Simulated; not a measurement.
Gas-phase electronic energies from the program, PBE0-D4/def2-TZVP geometries. CCSD(T)/CBS adds triple-zeta CCSD(T) − MP2 to the extrapolated MP2 energy (def2 sets, frozen cores). This one scheme is used for every species. DFT in def2-TZVPP. B3LYP here is the variant with VWN-RPA as its local correlation; programs differ in this. For Ge outer-core shells are correlated without core-valence functions, which leaves a few kJ/mol of doubt a bond. Scalar relativity is left out up to krypton. Each species was taken in one conformer, which may not be the lowest.

`C[O][Ge]([F])([F])[F]` + `NC[SiH3]` → `[F][Ge]([F])([F])[SiH3]` + `COCN`  (formal exchange of groups at a Ge–O bond)

```json
{"level": "PBE-D4", "ΔE (kcal/mol)": "2.5", "difference from CCSD(T)/CBS": "-6.1"}
{"level": "r2SCAN-D4", "ΔE (kcal/mol)": "6.4", "difference from CCSD(T)/CBS": "-2.2"}
{"level": "PBE0-D4", "ΔE (kcal/mol)": "4.8", "difference from CCSD(T)/CBS": "-3.8"}
{"level": "B3LYP-D4", "ΔE (kcal/mol)": "5.4", "difference from CCSD(T)/CBS": "-3.2"}
{"level": "ωB97X-V", "ΔE (kcal/mol)": "6.9", "difference from CCSD(T)/CBS": "-1.7"}
{"level": "ωB97M-V", "ΔE (kcal/mol)": "7.4", "difference from CCSD(T)/CBS": "-1.2"}
{"level": "B2PLYP", "ΔE (kcal/mol)": "7.8", "difference from CCSD(T)/CBS": "-0.8"}
{"level": "PBE", "ΔE (kcal/mol)": "2.3", "difference from CCSD(T)/CBS": "-6.3"}
{"level": "r2SCAN", "ΔE (kcal/mol)": "6.3", "difference from CCSD(T)/CBS": "-2.3"}
{"level": "PBE0", "ΔE (kcal/mol)": "4.7", "difference from CCSD(T)/CBS": "-3.9"}
{"level": "B3LYP", "ΔE (kcal/mol)": "5.0", "difference from CCSD(T)/CBS": "-3.6"}
{"level": "HF/def2-TZVPP", "ΔE (kcal/mol)": "11.2", "difference from CCSD(T)/CBS": "2.6"}
{"level": "MP2/def2-TZVPP", "ΔE (kcal/mol)": "11.6", "difference from CCSD(T)/CBS": "3.0"}
{"level": "SCS-MP2/def2-TZVPP", "ΔE (kcal/mol)": "11.5", "difference from CCSD(T)/CBS": "2.9"}
{"level": "CCSD/def2-TZVPP", "ΔE (kcal/mol)": "10.1", "difference from CCSD(T)/CBS": "1.5"}
{"level": "CCSD(T)/def2-TZVPP", "ΔE (kcal/mol)": "9.8", "difference from CCSD(T)/CBS": "1.2"}
{"level": "HF/def2-QZVPP", "ΔE (kcal/mol)": "11.6", "difference from CCSD(T)/CBS": "3.0"}
{"level": "MP2/def2-QZVPP", "ΔE (kcal/mol)": "11.0", "difference from CCSD(T)/CBS": "2.4"}
{"level": "SCS-MP2/def2-QZVPP", "ΔE (kcal/mol)": "11.2", "difference from CCSD(T)/CBS": "2.6"}
{"level": "HF/CBS(def2)", "ΔE (kcal/mol)": "11.7", "difference from CCSD(T)/CBS": "3.1"}
{"level": "MP2/CBS(def2)", "ΔE (kcal/mol)": "10.4", "difference from CCSD(T)/CBS": "1.8"}
{"level": "CCSD/CBS(def2)", "ΔE (kcal/mol)": "8.9", "difference from CCSD(T)/CBS": "0.3"}
{"level": "CCSD(T)/CBS", "ΔE (kcal/mol)": "8.6", "difference from CCSD(T)/CBS": "0"}
```

Largest T1 diagnostic among the species: 0.013.

From PBE to PBE0 (25 % exact exchange), in def2-TZVPP and without D4, ΔE moves by +2.4 kcal/mol.

CCSD(T)/CBS has its own doubt, a few kJ/mol and more with outer-core shells, so smaller differences from it don't rank the levels.

Wall times of runs on species here (8 to 11 atoms): PBE-D4/def2-TZVPP single point (4 runs), 2 to 17 s each on 2 to 4 threads; B3LYP-D4/def2-TZVPP single point (4 runs), 3.2 to 26 s each on 2 to 4 threads; wB97X-V/def2-TZVPP single point (4 runs), 6.5 to 27 s each on 2 to 4 threads; MP2/def2-QZVPP single point (3 runs), 14 s to 1.8 min each on 2 to 4 threads, plus one NVIDIA H100 GPU for one of the runs; CCSD(T)/def2-QZVPP single point, 47 s on one NVIDIA H100 GPU, with 2 threads; PBE0-D4/def2-TZVP vibrational analysis (2 runs), 81 s to 1.8 min each on 2 to 4 threads. They ran on various AMD EPYC and Arm Neoverse processors (where recorded). Some hosts and some GPUs were shared, so the times are rough. The program was a development build.
